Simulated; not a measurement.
C2H7GaOSi can be A, `C[C](=O)[GaH][SiH3]`, or B, `C[CH2][Ga]1[O][SiH2]1`.

Gas-phase electronic energies from the program, PBE0-D4/def2-TZVP geometries. CCSD(T)/CBS is the MP2 limit (def2-TZVPP, def2-QZVPP) plus CCSD(T) − MP2 in def2-TZVPP, frozen cores. Functionals use def2-TZVPP. B3LYP here is the variant with VWN-RPA as its local correlation; programs differ in this. For Ga outer-core shells are correlated without core-valence functions, which leaves a few kJ/mol of doubt a bond. Scalar relativity is left out up to krypton. One conformer a species, not always the lowest.

A:

Z-matrix (Å, degrees):
```
C
C 1 1.490
H 1 1.094 2 109.1
H 1 1.092 2 111.3 3 122.0
H 1 1.094 2 109.0 3 -116.1
O 2 1.220 1 122.6 3 -122.1
Ga 2 1.994 1 138.2 3 58.1
Si 7 2.406 2 117.5 1 98.5
H 7 1.569 2 115.7 1 -95.1
H 8 1.489 7 112.6 2 125.5
H 8 1.492 7 108.9 2 -115.3
H 8 1.488 7 111.5 2 3.3
```

B:

```xyz
12

C     0.247   -1.158   -1.574
C     1.053   -1.046   -0.286
Ga    0.259    0.222    0.988
O    -1.083    1.398    0.268
Si   -1.033    1.898    1.831
H     0.746   -1.815   -2.292
H     0.109   -0.185   -2.049
H    -0.750   -1.565   -1.392
H     1.163   -2.012    0.214
H     2.069   -0.686   -0.480
H    -0.538    3.276    2.103
H    -2.243    1.672    2.670
```

Task: Which is lower in electronic energy at CCSD(T)/CBS, and by how much? (An estimate is asked.)

Result: the program gave: B, by 154.9 kJ/mol.

Task: Give E(B) − E(A) in kJ/mol with B3LYP-D4, PBE0-D4, CCSD(T)/def2-TZVPP, MP2/def2-TZVPP, CCSD/def2-TZVPP, HF/def2-TZVPP, B2PLYP. (Estimate.)

Result: The calculation gave: B3LYP-D4 -132.4, PBE0-D4 -139.6, CCSD(T)/def2-TZVPP -143.1, MP2/def2-TZVPP -165.6, CCSD/def2-TZVPP -140.6, HF/def2-TZVPP -109.0, B2PLYP -143.2. None reverses the order clearly.

Largest T1 diagnostic: 0.017.

From PBE to PBE0 (25 % exact exchange), in def2-TZVPP and without D4, E(B) − E(A) moves by −6.7 kJ/mol. In def2-TZVPP, CCSD(T) changes the Hartree–Fock value by −34.1 kJ/mol (the triples alone add −2.5 kJ/mol) and MP2 changes it by −56.6 kJ/mol.

Wall times of runs on species here (12 atoms): PBE0-D4/def2-TZVPP single point (2 runs), 4.4 to 5.5 s each; B3LYP-D4/def2-TZVPP single point (2 runs), 6.5 to 8 s each; MP2/def2-QZVPP single point (2 runs), 36 to 44 s each; PBE0-D4/def2-TZVP relaxation (2 runs), 89 s to 2.1 min each; PBE0-D4/def2-TZVP vibrational analysis, 4 min; CCSD(T)/def2-TZVPP single point (2 runs), 6.4 to 6.7 min each. They ran on 4 threads of Arm Neoverse V1 or Arm Neoverse V2. The hosts were shared with other jobs. The program was a development build.
